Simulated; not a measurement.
Values are calculated unless marked as measured or tabulated.
Lr46+, 57 electrons, occupied as [Kr] 4d10 4f11.

Level of theory: scalar-relativistic Kohn-Sham, PBE, spin-polarised, spherical densities, finite nucleus; open shells are filled with parallel spins first (spin-orbit coupling, left out, can overturn this in heavy ions); Fermi nuclear charge, rms radius 5.95 fm (estimated from 0.836 A^(1/3) + 0.57 fm) (a radial shooting solver on a logarithmic mesh with Libxc functionals).

Energy parts (hartree):
part                       energy
total                 -36234.5529
kinetic                45309.1182
electron-nucleus      -89977.6104
Hartree                 8938.2606
exchange-correlation    -504.3213

Orbitals (lengths in bohr, moments of r in powers of bohr):
orbital  occ.  eigenvalue (hartree)      <r>       <r^4>
1s up       1             -5720.180  0.01143   1.044e-07
1s down     1             -5720.181  0.01143   1.044e-07
2s up       1             -1174.870  0.04789  0.00001342
2s down     1             -1174.863  0.04789  0.00001342
2p up       3             -945.0631  0.04631  0.00001400
2p down     3             -945.0561  0.04631  0.00001400
3s up       1             -356.7204   0.1238   0.0004672
3s down     1             -356.5459   0.1237   0.0004665
3p up       3             -294.3295   0.1306   0.0006136
3p down     3             -294.1340   0.1306   0.0006126
3d up       5             -249.7621   0.1195   0.0004795
3d down     5             -249.6084   0.1195   0.0004784
4s up       1             -142.3665   0.2603    0.008223
4s down     1             -142.1078   0.2604    0.008239
4p up       3             -121.3906   0.2827     0.01169
4p down     3             -121.1572   0.2828     0.01172
4d up       5             -104.0846   0.2874     0.01326
4d down     5             -103.8535   0.2877     0.01331
4f up       7             -87.68398   0.2693     0.01104
4f down     4             -87.40842   0.2697     0.01112

The highest occupied level is 4f down at -2378.5 eV. Summed over all electrons, <r^2> = 2.897 bohr^2, which gives a Langevin (diamagnetic) susceptibility term of -2.29 x 10^-6 cm^3/mol. Spin moment in Bohr magnetons: 3.

Time and hardware: the run behind this took 0.23 s of wall time on one thread (processor not recorded).
